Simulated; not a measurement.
# A relaxation, step by step

C2H8SZn, closed shell, PBE0-D4/def2-TZVP. Settings:

```yaml
hamiltonian: {xc: pbe0, dispersion: d4}
relax: {f_tol: 0.005, max_steps: 200}
```

Start, a step off a saddle point along its unstable mode:

```json
{"atom": "Zn1", "x (Å)": "-0.1034", "y (Å)": "-0.3001", "z (Å)": "0.0589"}
{"atom": "C2", "x (Å)": "0.9399", "y (Å)": "1.1189", "z (Å)": "0.9987"}
{"atom": "C3", "x (Å)": "-0.4695", "y (Å)": "-2.1846", "z (Å)": "-0.3045"}
{"atom": "H4", "x (Å)": "-0.4290", "y (Å)": "1.6748", "z (Å)": "-0.1979"}
{"atom": "S5", "x (Å)": "-1.4088", "y (Å)": "1.7342", "z (Å)": "-1.0687"}
{"atom": "H6", "x (Å)": "1.9591", "y (Å)": "0.9365", "z (Å)": "0.6662"}
{"atom": "H7", "x (Å)": "0.8272", "y (Å)": "2.2178", "z (Å)": "1.0017"}
{"atom": "H8", "x (Å)": "0.8266", "y (Å)": "0.8179", "z (Å)": "2.0397"}
{"atom": "H9", "x (Å)": "-1.4826", "y (Å)": "-2.4739", "z (Å)": "-0.0163"}
{"atom": "H10", "x (Å)": "-0.3283", "y (Å)": "-2.4488", "z (Å)": "-1.3548"}
{"atom": "H11", "x (Å)": "0.2332", "y (Å)": "-2.7767", "z (Å)": "0.2905"}
{"atom": "H12", "x (Å)": "-0.5643", "y (Å)": "1.6841", "z (Å)": "-2.1135"}
```

```
               step  energy less the last (meV)  largest force component (eV/Å)
                  1                       636.3                           1.817
                  3                       216.6                           0.329
                  5                       101.9                           0.471
                  7                        46.4                           0.083
                  9                        36.2                           0.077
11 (rejected trial)                        32.8                           0.582
                 13                        20.6                           0.091
                 15                        14.7                           0.163
                 17                         9.0                           0.170
                 19                         3.3                           0.063
                 21                         1.8                           0.063
                 23                         1.0                           0.043
                 25                         0.5                           0.041
                 27                         0.2                           0.022
                 29                         0.0                           0.011
                 31                         0.0                           0.002
                 33                         0.0                           0.004
```

Step 25, positions (Å) and forces (eV/Å):

```tsv
atom	x	y	z	Fx	Fy	Fz
Zn1	0.251	-0.446	0.466	0.002	0.007	0.007
C2	1.150	1.002	1.419	0.001	-0.004	0.002
C3	-0.490	-2.056	-0.352	-0.002	0.004	-0.004
H4	-0.458	2.382	-1.258	-0.024	-0.025	0.003
S5	-1.429	1.458	-1.183	0.036	0.003	-0.041
H6	1.740	1.616	0.731	0.001	0.001	0.000
H7	0.422	1.658	1.905	0.000	-0.001	-0.002
H8	1.828	0.629	2.191	0.001	-0.001	0.001
H9	-1.579	-2.079	-0.246	0.000	-0.001	0.000
H10	-0.263	-2.094	-1.422	0.000	-0.002	-0.001
H11	-0.093	-2.968	0.102	0.000	0.002	-0.001
H12	-1.079	0.899	-2.353	-0.015	0.016	0.035
```

Last step (33):

```xyz
12
angstrom
Zn 0.2594 -0.4291 0.4758
C 1.1602 1.0003 1.4545
C -0.4810 -2.0252 -0.3708
H -0.4087 2.3203 -1.3937
S -1.4239 1.4739 -1.1619
H 1.7634 1.6165 0.7805
H 0.4329 1.6580 1.9397
H 1.8261 0.6122 2.2295
H -1.5714 -2.0413 -0.2834
H -0.2356 -2.0525 -1.4370
H -0.0980 -2.9450 0.0786
H -1.2233 0.8120 -2.3118
```

The run took 68 s on 8 CPU threads of an Arm Neoverse V2 (shared host), with 0.62 GiB of host memory at its peak.
